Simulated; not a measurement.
The numbers below are computed, except where a source is named.
Q: Neutral francium, [Rn] 7s1. Code: a radial shooting solver on a logarithmic mesh with Libxc functionals. Model: non-relativistic Kohn-Sham, exchange-only PBE, spin-polarised, spherical densities, point nucleus. Every spin shell is full or empty, so the densities are truly spherical. Functionals are evaluated on that one density, not self-consistently. Rank these orbital-free kinetic functionals by their error against the exact value of the orbitals, and give that value: Thomas-Fermi, von Weizsacker, TF + vW, TF + vW/9, TF + vW/5, APBEK, revAPBEK, Perdew 92, Thakkar, Pearson, LKT, PG1, DePristo-Kress, Ernzerhof.

A: Exact: 22474.3 hartree. From best to worst, with 100 (|E| - |E exact|)/|E exact| (equal figures are ties): APBEK +0.06, DePristo-Kress -0.18, revAPBEK +0.19, Ernzerhof -0.45, Perdew 92 -0.65, TF + vW/9 -0.65, Thakkar -0.79, Pearson -0.80, TF + vW/5 +2.40, Thomas-Fermi -4.48, PG1 +12.02, LKT +15.43, TF + vW +29.93, von Weizsacker -65.59.

Run time: the calculation behind this took 0.28 s (wall time) on one thread (processor not recorded).
